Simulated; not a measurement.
A nudged elastic band was laid between two geometries of Cl2GeH2 + H2O (8 atoms, charge 0, multiplicity 1).

These are results of RKS PBE-D4/def2-SVP, not measurements.

* movable images: 5
* climbing image: yes
* spring: 5.0 eV/Å²
* optimiser: quadratic models (default)
* start path: through a guess of the saddle point
* force threshold: 0.05 eV/Å
* iteration limit: 60
* end points: relaxed

First end point:

```xyz
8
Properties=species:S:1:pos:R:3
Ge -0.161 0.312 -0.016
H 0.060 0.605 1.475
Cl 1.729 -0.143 -1.013
H -0.790 1.454 -0.849
Cl -1.505 -1.390 -0.287
O 1.070 -1.958 1.585
H 1.724 -1.922 0.860
H 0.332 -2.449 1.171
```

Last end point:

```xyz
8
Properties=species:S:1:pos:R:3
Ge -0.255 -0.453 -0.687
H 1.650 -0.215 3.361
Cl 1.645 0.089 -1.575
H -1.084 0.786 -0.314
Cl -1.291 -1.701 -2.125
O 0.014 -1.363 0.819
H 0.557 -2.162 0.675
H 1.223 -0.471 2.774
```

**Question.** What changes between the two ends?

**Answer.** Bonds broken: Ge1–H2, O6–H8. Bonds formed: Ge1–O6, H2–H8. Cl2GeH2 + H2O becomes Cl2GeH2O + H2.

**Question.** What energy profile does the band end with?

**Answer.** The run converged. The highest image is number 3 of 0 to 6, 1.65 eV above the first end and 1.68 eV above the last; the last end lies 0.03 eV below the first. Neighbouring images differ by up to 1.5 eV, so the band resolves the path poorly. A vibrational analysis at the climbing image gives one clearly imaginary mode, 1233i cm⁻¹: a first-order saddle point. The orbitals stay closed-shell, which can raise the energy where a bond breaks towards radicals; this wasn't checked here.

| image | path coordinate (Å) | energy (eV) | Ge1–H2 (Å) | O6–H8 (Å) | Ge1–O6 (Å) |
| --- | --- | --- | --- | --- | --- |
| 0 | 0.00 | 0.00 | 1.54 | 0.98 | 3.04 |
| 1 | 1.59 | 0.10 | 1.54 | 0.98 | 3.13 |
| 2 | 3.17 | 0.34 | 1.55 | 0.97 | 3.06 |
| 3 | 4.76 | 1.65 | 1.86 | 1.18 | 1.99 |
| 4 | 6.07 | 0.14 | 2.82 | 2.09 | 1.79 |
| 5 | 7.39 | -0.02 | 3.76 | 2.50 | 1.78 |
| 6 | 8.70 | -0.03 | 4.48 | 2.47 | 1.78 |

**Question.** What is the geometry of the highest image?

**Answer.** 
```xyz
8
Properties=species:S:1:pos:R:3
Ge 0.151 -0.284 -0.113
H 0.951 0.332 1.449
Cl 1.789 0.448 -1.328
H -1.053 0.655 0.138
Cl -0.797 -1.762 -1.472
O 0.627 -1.739 1.152
H -0.050 -2.413 1.381
H 0.841 -0.727 1.721
```

Time of the run: 3.9 min on 2 threads of Arm Neoverse V2 (shared host), peak memory 0.15 GiB.
